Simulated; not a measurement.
All-electron atom: Lr4+ in [Hg] 5f13 6p5 6f1 (not the ground configuration). Method: scalar-relativistic Kohn-Sham, LDA (Slater exchange, Perdew-Wang correlation), spin-polarised, spherical densities, finite nucleus; open shells are filled with parallel spins first (spin-orbit coupling, left out, can overturn this in heavy ions); Fermi nuclear charge, rms radius 5.95 fm (estimated from 0.836 A^(1/3) + 0.57 fm); computed with a radial shooting solver on a logarithmic mesh with Libxc functionals.

Normalised radial functions P(r) = r R(r), r in bohr:

```
   r/bohr * 5f down, o 6d up (the largest magnitude, 1.13, reaches the edge; | marks zero, & curves that meet)
0.0006726                             &
0.0009263                             &
 0.001276                             &
 0.001743                             &
   0.0024                             &
 0.003305                             &
 0.004551                             &
 0.006268                             &
 0.008632                             &
  0.01179                             &
  0.01624                             &
  0.02236                             *o
   0.0308                             * o
  0.04241                             |* o
  0.05841                             | * o
  0.07979                             |   o*
   0.1099                             | o      *
   0.1513                           o |            *
   0.2084                       o     |             *
    0.287                         o   |       *
   0.3952                       *     |   o
   0.5443        *                    |        o
   0.7435  *                          |    o
    1.024      *              o       |
     1.41           o   *             |
    1.942          o            *     |
    2.674                 o         * |
    3.683                        o    *
    5.031                            o*
    6.929                             &
    9.542                             &
```

5f down: eigenvalue -62.415 eV, 1 radial node at r = 0.349 bohr, <r> = 0.940 bohr, 90 % of the charge inside 1.46 bohr. 6d up (empty): eigenvalue -41.566 eV, 3 radial nodes at r = 0.133, 0.345, 0.845 bohr, <r> = 1.96 bohr, 90 % of the charge inside 2.85 bohr.

Time and hardware: the run behind this took 0.4 s (wall time) on one thread (processor not recorded).
